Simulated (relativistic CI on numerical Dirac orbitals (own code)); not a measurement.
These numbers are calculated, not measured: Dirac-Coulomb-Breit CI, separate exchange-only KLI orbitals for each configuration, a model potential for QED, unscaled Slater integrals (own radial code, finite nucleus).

Configurations in the expansion (outside the closed core [Ar] 3d10): 4s²4p⁶4d⁸, 4s²4p⁶4d⁷4f, 4s²4p⁵4d⁹, 4s²4p⁵4d⁸4f, 4s4p⁶4d⁹, 4s4p⁶4d⁸4f, 4s²4p⁶4d⁷5s, 4s²4p⁶4d⁶4f5s, 4s²4p⁶4d⁷5p, 4s²4p⁵4d⁸5s, 4s²4p⁶4d⁷5f, 4s²4p⁶4d⁶5s5p, 4p⁶4d⁹4f, 4s²4p⁶4d⁷6p, 4s4p⁶4d⁸5p, 4p⁶4d⁹5p, 4p⁶4d¹⁰, 4p⁵4d¹⁰4f, 4p⁶4d⁹5s, 4p⁵4d¹⁰5s, 4p⁵4d⁹4f5s. Double excitations out of closed p, d and f shells are left out; levels of such configurations are missing from the list, as are those of other unlisted configurations, and high levels can miss mixing partners.

At this charge energies of transitions that change n are usually good to better than 1 %, and those within a shell (Δn = 0) to a few per cent.

Outline of the computed level scheme of Mt LXVI. Lowest level of each configuration: 4s²4p⁶4d⁸ ³F4 at 0.000 eV; 4s²4p⁶4d⁷4f ³G°4 at 360.000 eV; 4s²4p⁵4d⁹ ³F°4 at 459.483 eV.

Some strong electric-dipole decays among the lowest 45 levels: 4s²4p⁶4d⁷4f ³G°5 → 4s²4p⁶4d⁸ ³F4 (1.4e+12 s⁻¹); 4s²4p⁶4d⁷4f ³F°3 → 4s²4p⁶4d⁸ ¹D2 (1.3e+12 s⁻¹); 4s²4p⁵4d⁹ ¹D°2 → 4s²4p⁶4d⁸ ¹D2 (9.0e+11 s⁻¹); 4s²4p⁶4d⁷4f ³D°1 → 4s²4p⁶4d⁸ ¹S0 (7.7e+11 s⁻¹); 4s²4p⁵4d⁹ ³F°4 → 4s²4p⁶4d⁸ ³F4 (5.5e+11 s⁻¹); 4s²4p⁶4d⁷4f ³F°4 → 4s²4p⁶4d⁸ ³F4 (5.4e+11 s⁻¹); 4s²4p⁶4d⁷4f ³P°1 → 4s²4p⁶4d⁸ ¹D2 (5.0e+11 s⁻¹); 4s²4p⁶4d⁷4f ³D°1 → 4s²4p⁶4d⁸ ¹D2 (4.3e+11 s⁻¹).

LS names give the leading component of a level, which can be under half, so a name can repeat, a term be missing and a line seem to break the LS rules.

The calculation behind this took 7.7 s of wall time on one thread of Intel Xeon Platinum 8175M (Skylake/Cascade Lake). The host was shared with other jobs.
